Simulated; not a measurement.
The numbers below are computed, except where a source is named.
Species: Pu83+. Configuration: [Ne] 3s1 (the NIST ground configuration).

Level of theory: scalar-relativistic Kohn-Sham, exchange-only LDA, spin-polarised, spherical densities, point nucleus; open shells are filled with parallel spins first (spin-orbit coupling, left out, can overturn this in heavy ions) (a radial shooting solver on a logarithmic mesh with Libxc functionals).

Energy parts (eV):
total: -530665.79
kinetic: 670609.71
electron-nucleus: -1228718.62
Hartree: 32301.77
exchange: -4858.65

Orbitals (lengths in bohr, moments of r in powers of bohr; r(max) is where P^2 peaks):
orbital  occ.  eigenvalue (eV)  <1/r>    r(max)      <r>
1s up       1        -130904.6  128.1  0.007799  0.01320
1s down     1        -130896.7  128.0  0.007799  0.01320
2s up       1        -31191.43  30.55   0.04638  0.05478
2s down     1        -31183.95  30.56   0.04638  0.05477
2p up       3        -27167.75  25.16   0.03977  0.05114
2p down     3        -27160.68  25.16   0.03977  0.05113
3s up       1        -12821.54  12.20    0.1260   0.1326
3s down     0        -12775.68  12.22    0.1258   0.1325

The highest occupied level is 3s up at -12821.5 eV. For comparison, the ionisation energy in NIST's Atomic Spectra Database is 12840 eV (theoretical). In exact Kohn-Sham theory the highest level is minus the ionisation energy; the functional's error, spin-orbit coupling or QED terms that a run lacks, the filling of open shells and the uncertainty of a tabulated value can all part the two. The density falls to 0.001 e/bohr^3 at r = 0.38 bohr. Summed over all electrons, <r^2> = 0.04691 bohr^2, which gives a Langevin (diamagnetic) susceptibility term of -0.0372 x 10^-6 cm^3/mol.

The run behind this needed 0.09 s (wall time) on one thread (processor not recorded).
